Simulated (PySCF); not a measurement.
**One change to the structure, seen by NMR**

Starting compound: SMILES C=CCC1=CC(=O)[SiH2]C1, C7H10OSi.

¹H NMR (400 MHz, computed): δ 6.43 (s, 1H), 5.95 (m, 1H), 5.65 (m, 1H), 5.54 (m, 1H), 4.08 (m, 2H), 3.30 (d, 2H), 1.85 (m, 2H). ¹³C{¹H} NMR (computed): δ 235.7 (C), 184.3 (C), 147.8 (CH), 145.3 (CH), 125.9 (CH2), 50.0 (CH2), 15.3 (CH2).

One computed conformer, averaged over atoms made equivalent by symmetry, fast rotation or ring inversion, no solvent model, non-relativistic. Shielding tensors at PBE0/pcSseg-1 (GIAO); GFN2-xTB geometry; PySCF.

Shifts are taken against calculated references (same method and geometry level): ¹H, ¹³C against TMS. Where no couplings were computed, multiplicities follow the n + 1 count of equivalent neighbours, and m marks all less simple cases (inequivalent or close neighbours, rings, F or P nearby). Shifts are as computed. Against solution values, carbons near 30 ppm lie about +3 ppm off and those near 130 ppm about +5 ppm. Of 1211 compounds with measured shifts, 218 miss one by over three times the rms of a fit or turn the order of signals round; such compounds aren't used in these exercises.

Product 1. ¹H NMR (400 MHz, computed): δ 7.23 (m, 1H), 7.01 (m, 1H), 6.59 (s, 1H), 6.38 (m, 1H), 4.18 (m, 2H), 2.31 (m, 2H). ¹³C{¹H} NMR (computed): δ 241.2 (C), 198.2 (C), 180.3 (C), 146.8 (CH), 142.8 (CH2), 139.9 (CH), 12.8 (CH2).

Product 2. ¹H NMR (400 MHz, computed): δ 6.89 (s, 1H), 5.80 (m, 1H), 5.68 (m, 1H), 5.54 (m, 1H), 4.32 (m, 2H), 3.86 (m, 2H), 3.49 (d, 2H). ¹³C{¹H} NMR (computed): δ 236.4 (C), 182.0 (C), 160.3 (CH), 144.8 (CH), 125.7 (CH2), 50.8 (CH2).

Product 3. ¹H NMR (400 MHz, computed): δ 6.14 (s, 1H), 5.95 (m, 1H), 5.60 (m, 1H), 5.47 (m, 1H), 3.30 (d, 2H), 2.50 (m, 2H), 2.31 (m, 2H). ¹³C{¹H} NMR (computed): δ 210.7 (C), 186.8 (C), 145.2 (CH), 138.1 (CH), 125.1 (CH2), 45.0 (CH2), 37.9 (CH2), 33.1 (CH2).

**Question.** Each product comes from one edit: CH2 replaced by C=O (`C=CC(=O)C1=CC(=O)[SiH2]C1`); Si replaced by C (`C=CCC1=CC(=O)CC1`); C replaced by Si (`C=CCC1=CC(=O)[SiH2][SiH2]1`). Which is which?

**Answer.** 
- Product 1: CH2 replaced by C=O, C=CC(=O)C1=CC(=O)[SiH2]C1. δC 180.3, 146.8, 142.8: β carbon of a C=C–C=O unit; conjugation with the carbonyl draws π density from the β position. δC 139.9: α carbon of a C=C–C=O unit; as expected for a trigonal carbon in a double bond.
- Product 2: C replaced by Si, C=CCC1=CC(=O)[SiH2][SiH2]1. δC 144.8: alkene CH; an sp2 carbon of a C=C bond. δC 125.7: terminal =CH2 carbon; as expected for a trigonal carbon in a double bond.
- Product 3: Si replaced by C, C=CCC1=CC(=O)CC1. δC 138.1: α carbon of a C=C–C=O unit; the olefinic region. δC 125.1: terminal =CH2 carbon; the olefinic region.

Run times: 4 timed runs behind this (PBE0/pcSseg-1 NMR shielding; inputs of 18 to 19 atoms) needed 28 s to 3.2 min of wall time each, on one thread of various Intel Xeon processors. The hosts were shared with other jobs, which can slow a run.
